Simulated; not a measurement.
Polarisabilities and homonuclear dispersion coefficients (atomic units). Method: scalar-relativistic Kohn-Sham, LDA (Slater exchange, Perdew-Wang correlation), spin-polarised, spherical densities, finite nucleus; open shells are filled with parallel spins first (spin-orbit coupling, left out, can overturn this in heavy ions); Fermi nuclear charge, rms radius of each element as measured or else 0.836 A^(1/3) + 0.57 fm; computed with a radial shooting solver on a logarithmic mesh with Libxc functionals. Response by self-consistent Sternheimer equations with the Hartree and adiabatic LDA kernel, the relativistic mass of each level held fixed and spin-orbit coupling left out. For heavy and open-shell atoms this level of theory can miss by tens of per cent. "Uncoupled" leaves out the induced potential. Quadrupole and octupole values are given only where no p, d or f shell is open.

| species | configuration | alpha1 (bohr^3) | alpha1, uncoupled | C6 | recommended alpha1 |
|---|---|---|---|---|---|
| Tc | [Kr] 4d5 5s2 | 75.74 | 147.4 | 850.5 | 79 +/- 10 |
| Rf+ | [Rn] 5f14 6d1 7s2 | 43.95 | 79.20 | 459.1 | - |
| Ne2+ | [He] 2s2 2p4 | 0.8725 | 1.085 | 1.108 | - |

Recommended values: Schwerdtfeger and Nagle, table of static dipole polarisabilities (2023 update), measured or computed.

Run times: 3 timed runs behind this took 0.42 to 5.7 s of wall time each, on one thread (processor not recorded).
